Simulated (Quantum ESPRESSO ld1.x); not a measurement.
Values are calculated unless marked as measured or tabulated.
Orbital energies (hartree) of the nobelium ion No+, [Rn] 5f14 7s1: non-relativistic, with first-order perturbation theory as ld1.x prints it (mass-velocity, Darwin and spin-orbit terms), and from the self-consistent Dirac equation with open shells shared by 2j + 1. Spin-unpolarised spherical Kohn-Sham, LDA (Slater exchange, Perdew-Zunger correlation), point nucleus, ld1.x of Quantum ESPRESSO 7.5.

1s1/2: non-rel. -4571.54; first order -5280.57; Dirac -5508.65
2s1/2: non-rel. -809.573; first order -1006.40; Dirac -1071.76
2p1/2: non-rel. -786.201; first order -979.175; Dirac -1036.22
2p3/2: non-rel. -786.201; first order -824.038; Dirac -797.605
3s1/2: non-rel. -210.798; first order -265.082; Dirac -279.088
3p1/2: non-rel. -199.054; first order -251.317; Dirac -263.060
3p3/2: non-rel. -199.054; first order -215.475; Dirac -206.601
3d3/2: non-rel. -177.036; first order -192.052; Dirac -182.524
3d5/2: non-rel. -177.036; first order -181.865; Dirac -171.871
4s1/2: non-rel. -55.8496; first order -71.8585; Dirac -75.2146
4p1/2: non-rel. -50.2225; first order -65.1636; Dirac -67.8117
4p3/2: non-rel. -50.2225; first order -55.4437; Dirac -52.3390
4d3/2: non-rel. -39.6538; first order -44.0898; Dirac -40.9911
4d5/2: non-rel. -39.6538; first order -41.5302; Dirac -38.2845
4f5/2: non-rel. -24.8335; first order -26.1899; Dirac -23.3144
4f7/2: non-rel. -24.8335; first order -25.3818; Dirac -22.5535
5s1/2: non-rel. -12.2211; first order -16.7183; Dirac -17.5808
5p1/2: non-rel. -9.8972; first order -13.8556; Dirac -14.4969
5p3/2: non-rel. -9.8972; first order -11.3268; Dirac -10.3959
5d3/2: non-rel. -5.7494; first order -6.7825; Dirac -5.9759
5d5/2: non-rel. -5.7494; first order -6.2151; Dirac -5.3766
5f5/2: non-rel. -0.8081; first order -0.9965; Dirac -0.5210
5f7/2: non-rel. -0.8081; first order -0.8954; Dirac -0.4350
6s1/2: non-rel. -1.7165; first order -2.4788; Dirac -2.6096
6p1/2: non-rel. -1.0956; first order -1.6286; Dirac -1.6928
6p3/2: non-rel. -1.0956; first order -1.2898; Dirac -1.0815
7s1/2: non-rel. -0.3017; first order -0.3826; Dirac -0.3726

First order keeps the non-relativistic potential frozen, so it lacks the indirect effect: the contracted s and p shells screen the nucleus better and push d and f levels up in the self-consistent Dirac solution.

Of two timed runs behind this, the shorter took 1.3 s of wall time and the longer 1.7 s, on one thread (processor not recorded).
